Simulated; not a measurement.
Consider the substitution at a C–Sn bond: `N[CH2][SnH3]` + `OC=[Se]` → `NCOC=[Se]` + `[SnH4]`.

Program: an electronic-structure code. Geometries: PBE0-D4/def2-TZVP. ΔE: electronic, gas phase. CBS: MP2 limit from def2 TZ/QZ plus the TZ coupled-cluster correction, frozen cores. DFT in def2-TZVPP. B3LYP here is the variant with VWN-RPA as its local correlation; programs differ in this. Elements past krypton have def2 core potentials. For Se, Sn outer-core shells are correlated without core-valence functions, which leaves a few kJ/mol of doubt a bond. Scalar relativity is left out up to krypton. One conformer a species, not always the lowest.

`N[CH2][SnH3]`:

```xyz
10

N    -0.550   -1.501    0.008
C    -0.829   -0.074   -0.035
Sn    1.030    1.013   -0.155
H    -0.057   -1.753    0.854
H    -1.407   -2.042   -0.008
H    -1.377    0.156   -0.952
H    -1.422    0.317    0.803
H     2.085    0.397    1.044
H     0.781    2.682    0.132
H     1.746    0.804   -1.690
```

`OC=[Se]`:

Cartesian coordinates in Å:
```
O 0.861 0.540 -0.080
C -0.315 -0.062 0.038
Se -1.826 0.787 0.296
H 1.559 -0.113 -0.216
H -0.279 -1.151 -0.037
```

`NCOC=[Se]`:

```xyz
10

N     0.921   -1.561    0.203
C     0.131   -0.438    0.478
O    -0.034    0.396   -0.720
C    -0.745    1.487   -0.635
Se   -1.588    2.161    0.771
H     1.866   -1.331   -0.067
H     0.508   -2.185   -0.474
H    -0.871   -0.718    0.804
H     0.584    0.198    1.241
H    -0.772    1.991   -1.601
```

`[SnH4]`:

Z-matrix (Å, degrees):
```
Sn
H 1 1.704
H 1 1.704 2 109.5
H 1 1.704 2 109.5 3 -120.0
H 1 1.704 2 109.5 3 120.0
```

| level | ΔE (kJ/mol) | difference from CCSD(T)/CBS |
| --- | --- | --- |
| PBE-D4 | -17.2 | -8.9 |
| r2SCAN-D4 | -22.7 | -14.4 |
| PBE0-D4 | -18.2 | -9.9 |
| B3LYP-D4 | -19.5 | -11.2 |
| ωB97X-V | -22.5 | -14.2 |
| ωB97M-V | -18.7 | -10.4 |
| B2PLYP | -18.1 | -9.8 |
| PBE | -16.4 | -8.1 |
| r2SCAN | -22.2 | -13.9 |
| PBE0 | -17.5 | -9.2 |
| B3LYP | -18.6 | -10.3 |
| HF/def2-TZVPP | -29.2 | -20.9 |
| MP2/def2-TZVPP | -11.0 | -2.7 |
| SCS-MP2/def2-TZVPP | -13.2 | -4.9 |
| CCSD/def2-TZVPP | -15.2 | -6.9 |
| CCSD(T)/def2-TZVPP | -15.8 | -7.5 |
| HF/def2-QZVPP | -27.6 | -19.3 |
| MP2/def2-QZVPP | -6.1 | 2.2 |
| SCS-MP2/def2-QZVPP | -8.6 | -0.3 |
| HF/CBS(def2) | -27.4 | -19.1 |
| MP2/CBS(def2) | -3.4 | 4.9 |
| CCSD/CBS(def2) | -7.6 | 0.7 |
| CCSD(T)/CBS | -8.3 | 0 |

Largest T1 diagnostic among the species: 0.017.

In def2-TZVPP, CCSD(T) changes the Hartree–Fock value by +13.3 kJ/mol (the triples alone add −0.7 kJ/mol) and MP2 changes it by +18.2 kJ/mol.

CCSD(T)/CBS has its own doubt, a few kJ/mol and more with outer-core shells, so smaller differences from it don't rank the levels.

Wall-clock times of runs on species here (5 to 10 atoms): PBE-D4/def2-TZVPP single point (4 runs), 0.71 to 2.6 s each; B3LYP-D4/def2-TZVPP single point (4 runs), 0.8 to 4.9 s each; r2SCAN-D4/def2-TZVPP single point (4 runs), 1.1 to 5 s each; wB97M-V/def2-TZVPP single point (4 runs), 3.3 to 12 s each; PBE0-D4/def2-TZVP relaxation (4 runs), 2.6 to 32 s each; CCSD(T)/def2-TZVPP single point (4 runs), 4.3 s to 3.7 min each. They ran on 2 to 4 threads of various AMD EPYC and Arm Neoverse processors. The hosts were shared with other jobs. The program was a development build.
